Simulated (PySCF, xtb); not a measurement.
C₄H₈BN, SMILES C1=N[C@H](B1C)C.

GFN2-xTB in xtb at its own geometry gives an orbital gap of 2.83 eV and a dipole moment of 1.44 D.

Geometry: PBE0-D3(BJ)/def2-SVP. The structure was generated by enumeration; whether it is a known compound was not checked.

Question: What does M06-2X/def2-TZVP (PySCF) give? (Estimate from the structure and the level; the computed values follow.)

Answer: gap 8.00 eV (levels -8.12 and -0.12 eV), dipole 1.40 D.
